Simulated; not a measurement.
Results of a calculation; reference values are marked as such.
The francium ion Fr3+, configuration [Hg] 6p4. Code: a radial shooting solver on a logarithmic mesh with Libxc functionals. Model: scalar-relativistic Kohn-Sham, PBEsol, spin-polarised, spherical densities, finite nucleus; open shells are filled with parallel spins first (spin-orbit coupling, left out, can overturn this in heavy ions); Fermi nuclear charge, rms radius 5.6951 fm.

Normalised radial functions P(r) = r R(r), r in bohr:

r,6p up
0.0009051,0.0013
0.001045,0.0017
0.001217,0.0022
0.001405,0.0027
0.001636,0.0035
0.001889,0.0044
0.0022,0.0056
0.00254,0.0070
0.002957,0.0090
0.003415,0.0113
0.003976,0.0143
0.004592,0.0178
0.005345,0.0225
0.006173,0.0279
0.007187,0.0348
0.0083,0.0427
0.009662,0.0525
0.01116,0.0632
0.01299,0.0761
0.01512,0.0903
0.01747,0.1043
0.02033,0.1188
0.02348,0.1310
0.02734,0.1402
0.03157,0.1431
0.03675,0.1371
0.04245,0.1202
0.04941,0.0883
0.05707,0.0441
0.06644,-0.0151
0.07673,-0.0777
0.08932,-0.1404
0.1032,-0.1840
0.1201,-0.1980
0.1387,-0.1699
0.1615,-0.0927
0.1865,0.0161
0.2171,0.1433
0.2507,0.2413
0.2919,0.2825
0.3398,0.2334
0.3924,0.1041
0.4568,-0.0889
0.5276,-0.2731
0.6142,-0.4054
0.7093,-0.4240
0.8257,-0.3105
0.9536,-0.0945
1.11,0.1967
1.282,0.4704
1.493,0.6960
1.724,0.8116
2.007,0.8162
2.318,0.7231
2.698,0.5593
3.116,0.3869
3.627,0.2289
4.189,0.1211
4.877,0.0522
5.632,0.0196
6.557,0.0056

6p up: eigenvalue -37.600 eV, 4 radial nodes at r = 0.0641, 0.183, 0.427, 1.00 bohr, <r> = 2.07 bohr, 90 % of the charge inside 2.95 bohr.

The run behind this took 0.3 s of wall time on one thread (processor not recorded).
